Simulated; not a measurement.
U XIX, configuration [Xe] 4f14 5d6 (the NIST ground configuration).

Calculated with a radial shooting solver on a logarithmic mesh with Libxc functionals: scalar-relativistic Kohn-Sham, r2SCAN, spin-polarised, spherical densities, finite nucleus; open shells are filled with parallel spins first (spin-orbit coupling, left out, can overturn this in heavy ions); meta-GGA in the generalised Kohn-Sham scheme; Fermi nuclear charge, rms radius 5.8571 fm.

Energy parts (eV):
| part | energy |
|---|---|
| total | -758101.70 |
| kinetic | 890838.49 |
| electron-nucleus | -1891328.26 |
| Hartree | 254869.24 |
| exchange-correlation | -12481.17 |

Orbitals (lengths in bohr, moments of r in powers of bohr; r(max) is where P^2 peaks):
orbital  occ.  eigenvalue (eV)       <r^4>  <1/r>    r(max)
1s down     1        -116417.4   1.962e-07  122.6  0.008129
1s up       1        -116417.4   1.962e-07  122.6  0.008129
2s up       1        -22102.14  0.00002685  28.92   0.04830
2s down     1        -22100.63  0.00002685  28.92   0.04830
2p up       3        -18433.72  0.00002443  24.15   0.04126
2p down     3        -18432.46  0.00002443  24.16   0.04126
3s up       1        -5864.225   0.0009442  10.67    0.1366
3s down     1        -5863.924   0.0009439  10.67    0.1366
3p up       3        -4841.850    0.001126  9.332    0.1393
3p down     3        -4841.441    0.001126  9.332    0.1393
3d up       5        -3950.848   0.0008710  8.649    0.1140
3d down     5        -3949.877   0.0008709  8.649    0.1141
4s up       1        -1766.113     0.01893  4.660    0.3041
4s down     1        -1765.003     0.01895  4.656    0.3042
4p up       3        -1429.955     0.02614  4.110    0.3246
4p down     3        -1429.055     0.02611  4.108    0.3247
4d up       5        -1089.526     0.03268  3.715    0.3275
4d down     5        -1088.355     0.03256  3.714    0.3277
4f up       7        -729.7400     0.03667  3.375    0.2848
4f down     7        -728.3599     0.03624  3.378    0.2849
5s up       1        -654.5239      0.3109  2.140    0.6281
5s down     1        -648.6750      0.3073  2.154    0.6256
5p up       3        -545.7823      0.4640  1.889    0.6906
5p down     3        -538.9943      0.4610  1.897    0.6884
5d up       5        -426.2106      0.7364  1.652    0.7620
5d down     1        -418.9848      0.7398  1.656    0.7598
6s up       0        -324.5112       3.179  1.171     1.178
6s down     0        -319.5781       3.295  1.156     1.186
6p up       0        -281.1982       4.768  1.043     1.308
6p down     0        -277.3842       4.972  1.026     1.322

The highest occupied level is 5d down at -418.98 eV. Summed over all electrons, <r^2> = 13.73 bohr^2, which gives a Langevin (diamagnetic) susceptibility term of -10.9 x 10^-6 cm^3/mol. The electron density at the nucleus is 6.762e+06 e/bohr^3 (large components only).

Time and hardware: the calculation behind this took 0.25 s of wall time on one thread (processor not recorded).
